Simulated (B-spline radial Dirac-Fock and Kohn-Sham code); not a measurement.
## Magnetic form factor of the 5f shell of Am¹¹⁺

System: americium as Am¹¹⁺, [Xe] 4f14 5d10 5f2 6s2 6p2.

The computed values come from a radial finite-basis atomic code: relativistic Hartree-Fock (Dirac-Fock) wave functions, averaged over the configuration. ⟨j_K⟩ is the integral of the 5f radial density with the spherical Bessel function j_K(4πsr), s = sin θ/λ.

| s (Å⁻¹) | ⟨j0⟩ | ⟨j2⟩ | ⟨j4⟩ | ⟨j6⟩ |
| --- | --- | --- | --- | --- |
| 0 | 1.0000 | 0.0000 | 0.0000 | 0.0000 |
| 0.04 | 0.9865 | 0.0054 | 0.0000 | 0.0000 |
| 0.05 | 0.9789 | 0.0084 | 0.0000 | 0.0000 |
| 0.07 | 0.9590 | 0.0162 | 0.0001 | 0.0000 |
| 0.09 | 0.9332 | 0.0264 | 0.0003 | 0.0000 |
| 0.11 | 0.9017 | 0.0385 | 0.0006 | 0.0000 |
| 0.14 | 0.8454 | 0.0598 | 0.0015 | 0.0000 |
| 0.18 | 0.7566 | 0.0920 | 0.0038 | 0.0001 |
| 0.22 | 0.6576 | 0.1258 | 0.0079 | 0.0003 |
| 0.28 | 0.5026 | 0.1730 | 0.0178 | 0.0011 |
| 0.36 | 0.3099 | 0.2175 | 0.0381 | 0.0039 |
| 0.46 | 0.1267 | 0.2326 | 0.0700 | 0.0118 |
| 0.58 | 0.0070 | 0.1992 | 0.1042 | 0.0278 |
| 0.74 | -0.0295 | 0.1179 | 0.1226 | 0.0537 |
| 0.94 | -0.0002 | 0.0352 | 0.1023 | 0.0750 |
| 1.19 | 0.0312 | -0.0041 | 0.0537 | 0.0724 |
| 1.52 | 0.0300 | 0.0003 | 0.0104 | 0.0433 |

Radial moments of the shell: ⟨r²⟩ = 1.156, ⟨r⁴⟩ = 2.084, ⟨r⁶⟩ = 5.414 in powers of bohr.
